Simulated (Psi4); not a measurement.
Intended: C4H12Ge, triplet, at the geometry of the source list (a higher spin typed on purpose: for a closed-shell molecule this is an excited state), PBE0/3-21G (Psi4 1.11).

The Psi4 input:
```
memory 2 GB

molecule mol {
0 3
Ge    0.738300    1.693100    0.196900
C    -0.056600   -0.134800   -0.017900
C    -0.234800   -0.768800    1.357700
C     0.875400   -0.996300   -0.863000
C    -1.413600   -0.016900   -0.703700
H     1.969800    1.673700    1.047400
H     1.126400    2.300200   -1.120500
H    -0.222500    2.643100    0.845500
H    -0.661200   -1.770000    1.266300
H     0.723000   -0.852200    1.869900
H    -0.904500   -0.168300    1.972400
H     1.848400   -1.094300   -0.381900
H     1.022900   -0.552100   -1.848200
H     0.459000   -1.994800   -0.997100
H    -1.308500    0.417500   -1.699000
H    -2.082800    0.619200   -0.119800
H    -1.878600   -0.998400   -0.805100
}

set {
  basis 3-21g
  reference uks
  max_iter df
}

energy('pbe0')
print_variables()
```

The log (banner, timings and long lists left out):

```
Error: option MAX_ITER is not contained in the list of available options.

Error: option MAX_ITER is not contained in the list of available options.

Did you mean? MAXITER

Did you mean? MAXITER

Traceback (most recent call last):
  File "psi4", line 375, in <module>
  File "<string>", line 38, in <module>

RuntimeError:
Fatal Error: MAX_ITER is not a valid option.
The most recent 5 function calls were:

psi::PsiException::PsiException(std::__cxx11::basic_string<char, std::char_traits<char>, std::allocator<char> >, char const*, int)

Printing out the relevant lines from the Psithon --> Python processed input file:
    H    -1.878600   -0.998400   -0.805100
    ""","mol")
    core.IO.set_default_namespace("mol")
    core.set_global_option("BASIS", "3-21g")
    core.set_global_option("REFERENCE", "uks")
--> core.set_global_option("MAX_ITER", "df")
    energy('pbe0')
    print_variables()

!----------------------------------------------------------------------------------!
!                                                                                  !
! Fatal Error: MAX_ITER is not a valid option.                                     !
! The most recent 5 function calls were:                                           !
! psi::PsiException::PsiException(std::__cxx11::basic_string<char,                 !
!     std::char_traits<char>, std::allocator<char> >, char const*, int)            !
!                                                                                  !
!----------------------------------------------------------------------------------!
```

Q: Why isn't this the intended calculation, and what should change?

A: An option was typed that Psi4 doesn't have. The program stops before any SCF cycle: `Fatal Error: MAX_ITER is not a valid option.`. Mend: drop it, or use the name from the manual with a value that fits.
```diff
   reference uks
-  max_iter df
 }
```
The mended run converges to -2225.03628 Eh.
